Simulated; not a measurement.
TiH, multiplicity 4 (the spin of the measured ground state), most abundant isotopes (47.9479 and 1.0078 u). Constants from fifth-degree fits in 1/R to seven points on the lowest solution found; no spin–orbit coupling, no relativity up to Kr; ω_e x_e and α_e move by some per cent with the fit.

Correlated levels freeze the inner cores; with def2 sets outer-core shells near the valence are correlated too. CBS(a, b) extrapolates the correlation energy as X⁻³ and adds the Hartree–Fock energy of set b.

Run with Gaussian orbitals.

```csv
level,r_e (Å),ω_e (cm⁻¹),ω_e x_e (cm⁻¹),α_e (cm⁻¹)
PBE/def2-TZVPP,1.7516,1551.9,23.9,0.140
"CCSD(T)/CBS(def2-TZVPP, def2-QZVPP)",1.7603,1666.3,31.6,0.108
```

Problem. Predict ω_e, ω_e x_e, B_e and the fall in zero-point energy on putting deuterium (2.014102 u) for H, at CCSD(T)/CBS(def2-TZVPP, def2-QZVPP).

Solution. 
The curve stays; ρ = √(μ_H/μ_D) = √(0.98708/1.93291) = 0.71461. ω_e scales with ρ: 1191 cm⁻¹; ω_e x_e and B_e with ρ²: 16.1 and 2.814 cm⁻¹. The zero-point energy falls by 234 cm⁻¹, by which D₀ of the deuteride is larger.

Doubts at one or more of the structures used: T1 above 0.05 (CCSD(T)/CBS(def2-TZVPP, def2-QZVPP)).
